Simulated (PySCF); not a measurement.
Work out the structure from these simulated measurements.

Formula: C5H6F3PSi.

- Valence photoelectron: vertical ionisation energy: 8.47 eV [ΔSCF CAM-B3LYP/def2-SVPD]
- NMR, other nuclei: isotropic shieldings of nuclei other than C and H, by class: 259 (1 F), 282 (1 F), 356 (1 F), 420 (1 Si), 85 (1 P) ppm [GIAO PBE0/pcSseg-1]
- 13C NMR: chemical shifts (computed TMS as zero) by class: 183.9 (1 C), 168.3 (1 C), 147.2 (1 C), 146.0 (1 C), 127.9 (1 C) ppm [GIAO PBE0/pcSseg-1]
- Rotational structure: rotational constants A, B, C: 1.923, 0.496, 0.400 GHz [PBE0-D3(BJ)/def2-SVP]
- UV, first state: lowest singlet excitation: 4.01 eV (309 nm, f = 0.518) [TDDFT CAM-B3LYP/def2-SVPD]
- Dipole: 0.96 D [CAM-B3LYP/def2-SVPD]
- Triplet: lowest triplet excitation (Tamm–Dancoff): 2.01 eV [TDA CAM-B3LYP/def2-SVPD]

Electronic properties: PySCF, gas phase, density fitting. Levels stand in brackets. NMR shifts are as computed; neighbouring signals can stand in another order in a measured spectrum. One conformer (not necessarily the lowest) at the PBE0-D3(BJ)/def2-SVP geometry, without solvent, vibrations or thermal averaging. Each NMR value is the plain mean over a class of atoms that symmetry, rotation or inversion makes alike.

Question: Propose a structure and show how it fits.

Answer: Numbering: `[CH2:1]=[CH:2]/[C:3]([SiH3:4])=[P:5]\[C:6]([F:7])=[C:8]([F:9])[F:10]`. 5 carbons fall into 5 classes; from least to most shielded: carbon bonded to C, P and Si [C3] (183.9 ppm), =CF2 carbon [C8] (168.3 ppm), vinylic C–F carbon [C6] (147.2 ppm), alkene CH carbon [C2] (146.0 ppm), terminal =CH2 carbon [C1] (127.9 ppm). The other shieldings belong to: 259 ppm, vinyl fluorine [F10]; 282 ppm, vinyl fluorine [F9]; 356 ppm, vinyl fluorine [F7]; 420 ppm, SiH3 silicon [Si4]; 85 ppm, phosphorus bonded to 2 C [P5]. S1 is mainly HOMO→LUMO (weight 0.93); the largest Löwdin shares of the orbital it empties are 0.21 on the carbon bonded to C, P and Si, 0.19 on the phosphorus bonded to 2 C, 0.16 on the terminal =CH2 carbon and 0.11 on the alkene CH carbon, of the orbital it fills 0.31 on the phosphorus bonded to 2 C, 0.22 on the carbon bonded to C, P and Si, 0.13 on the terminal =CH2 carbon and 0.08 on the =CF2 carbon. The optimised geometry has point group C1 and is an asymmetric top. Structure: `FC(F)=C(/P=C(/[SiH3])C=C)F`. The assignments are read from this structure; whether some other isomer fits the data as well wasn't checked.

Conformer computed: `[CH2:1]=[CH:2]/[C:3]([SiH3:4])=[P:5]\[C:6]([F:7])=[C:8]([F:9])[F:10]`: C1–C2–C3–Si4 -2°, C3–P5–C6–F7 -18°.

Wall times with 16 atoms in the input: PBE0/pcSseg-1 NMR shielding, 43 s; PBE0-D3(BJ)/def2-SVP geometry optimisation, 3.1 min; TDDFT CAM-B3LYP/def2-SVPD, 3.6 min. They ran on one thread of Arm Neoverse V1. The times give a sense of scale, and aren't a controlled comparison. The hosts were shared, so the times are rough.
